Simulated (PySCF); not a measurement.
C3H9OSi, charge +1, singlet, at a GFN2-xTB geometry (a state made from the parent by changing its charge).

Here is a job for PySCF.
```python
from pyscf import gto, scf, dft

mol = gto.Mole()
mol.atom = '''
    C     2.19090176   -0.87142099    0.22398018
    O     1.08955479    0.01458566    0.21356373
    Si   -0.45273702    0.16136378   -0.04972448
    C    -0.92834794    1.93863892    0.29234479
    C    -1.51413006   -1.28016632   -0.61479733
    H     2.20341066   -1.48596167   -0.67462738
    H     2.13813902   -1.50946644    1.10565763
    H     3.09467653   -0.26486022    0.26786336
    H    -1.37996895    2.40672912   -0.58092587
    H    -1.65873895    2.00819984    1.09705599
    H    -0.05426394    2.52734936    0.57817808
    H    -1.41579209   -2.13699941    0.05622657
    H    -1.22447893   -1.62162649   -1.61135523
    H    -2.57164617   -1.02145209   -0.65960617
'''
mol.basis = 'def2-svp'
mol.charge = 1
mol.verbose = 3
mol.build()

mf = dft.RKS(mol)
mf.xc = 'bhandhlyp'
mf.kernel()
```

Give the nuclear repulsion energy at the level BHANDHLYP/def2-SVP (PySCF).

235.2428 Eh

What Mulliken (on the basis functions themselves) charges in atom order does BHANDHLYP/def2-SVP give?

C1 0.19, O2 -0.49, Si3 0.97, C4 -0.32, C5 -0.36, H6 0.07, H7 0.08, H8 0.09, H9 0.12, H10 0.12, H11 0.13, H12 0.13, H13 0.13, H14 0.13

What total energy does BHANDHLYP/def2-SVP give?

-483.8724 Eh

Give the HOMO energy at the level BHANDHLYP/def2-SVP.

-15.25 eV

What is the computed number of basis functions (BHANDHLYP/def2-SVP)?

119

Estimate the HOMO-LUMO gap that BHANDHLYP/def2-SVP returns for this input.

9.40 eV
